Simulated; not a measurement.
Ac2+, configuration [Rn] 7s1.

All-electron calculation, scalar-relativistic Kohn-Sham, LDA (Slater exchange, VWN5 correlation), spin-polarised, spherical densities, finite nucleus; open shells are filled with parallel spins first (spin-orbit coupling, left out, can overturn this in heavy ions); Fermi nuclear charge, rms radius 5.6697 fm. Program: a radial shooting solver on a logarithmic mesh with Libxc functionals.

Energy parts (eV):
part                       energy
total                  -698730.18
kinetic                 809969.19
electron-nucleus      -1757872.69
Hartree                 260910.67
exchange-correlation    -11737.33

Orbitals (lengths in bohr, moments of r in powers of bohr; <r^-3> diverges for s and p1/2; r(max) is where P^2 peaks):
| orbital | occ. | eigenvalue (eV) | <r^4> | <r^-3> | r(max) |
|---|---|---|---|---|---|
| 1s up | 1 | -106923.7 | 2.339e-07 | - | 0.008625 |
| 1s down | 1 | -106923.7 | 2.339e-07 | - | 0.008625 |
| 2s up | 1 | -19754.63 | 0.00003254 | - | 0.05084 |
| 2s down | 1 | -19754.63 | 0.00003254 | - | 0.05084 |
| 2p up | 3 | -16609.16 | 0.00002866 | 41270 | 0.04304 |
| 2p down | 3 | -16609.15 | 0.00002866 | 41270 | 0.04304 |
| 3s up | 1 | -4936.908 | 0.001152 | - | 0.1437 |
| 3s down | 1 | -4936.902 | 0.001152 | - | 0.1437 |
| 3p up | 3 | -4055.565 | 0.001341 | 9878 | 0.1455 |
| 3p down | 3 | -4055.559 | 0.001341 | 9878 | 0.1455 |
| 3d up | 5 | -3247.671 | 0.001032 | 1131 | 0.1187 |
| 3d down | 5 | -3247.665 | 0.001032 | 1131 | 0.1187 |
| 4s up | 1 | -1236.471 | 0.02381 | - | 0.3205 |
| 4s down | 1 | -1236.462 | 0.02381 | - | 0.3205 |
| 4p up | 3 | -947.9737 | 0.03263 | 2550 | 0.3410 |
| 4p down | 3 | -947.9638 | 0.03263 | 2550 | 0.3410 |
| 4d up | 5 | -643.3697 | 0.04167 | 263.9 | 0.3447 |
| 4d down | 5 | -643.3590 | 0.04167 | 263.9 | 0.3447 |
| 4f up | 7 | -315.4185 | 0.05186 | 57.71 | 0.3016 |
| 4f down | 7 | -315.4075 | 0.05186 | 57.71 | 0.3016 |
| 5s up | 1 | -276.8294 | 0.4570 | - | 0.6736 |
| 5s down | 1 | -276.8083 | 0.4569 | - | 0.6736 |
| 5p up | 3 | -189.4041 | 0.7587 | 575.2 | 0.7482 |
| 5p down | 3 | -189.3777 | 0.7585 | 575.3 | 0.7482 |
| 5d up | 5 | -94.4527 | 1.686 | 46.81 | 0.8572 |
| 5d down | 5 | -94.4144 | 1.685 | 46.82 | 0.8572 |
| 6s up | 1 | -54.8573 | 11.44 | - | 1.458 |
| 6s down | 1 | -54.7778 | 11.35 | - | 1.458 |
| 6p up | 3 | -34.0983 | 26.63 | 92.42 | 1.739 |
| 6p down | 3 | -33.9367 | 25.91 | 93.40 | 1.737 |
| 7s up | 1 | -15.2455 | 309.2 | - | 3.390 |
| 6d up | 0 | -14.7585 | 144.3 | 4.310 | 2.481 |
| 7s down | 0 | -14.5426 | 319.5 | - | 3.371 |
| 6d down | 0 | -14.2582 | 139.7 | 4.523 | 2.444 |
| 7p up | 0 | -10.6335 | 718.4 | 17.02 | 4.220 |
| 7p down | 0 | -10.0381 | 793.4 | 15.79 | 4.271 |

The highest occupied level is 7s up at -15.245 eV. For comparison, the ionisation energy in NIST's Atomic Spectra Database is 17.44 eV (semi-empirical). In exact Kohn-Sham theory the highest level is minus the ionisation energy, but local and semilocal functionals leave it too shallow, through self-interaction and a potential that decays too fast; potentials with the right tail come closer. The density falls to 0.001 e/bohr^3 at r = 4.52 bohr. Spin moment in Bohr magnetons: 1. Summed over all electrons, <r^2> = 67.54 bohr^2, which gives a Langevin (diamagnetic) susceptibility term of -53.5 x 10^-6 cm^3/mol.

Run time: the run behind this needed 0.28 s on one thread (processor not recorded).
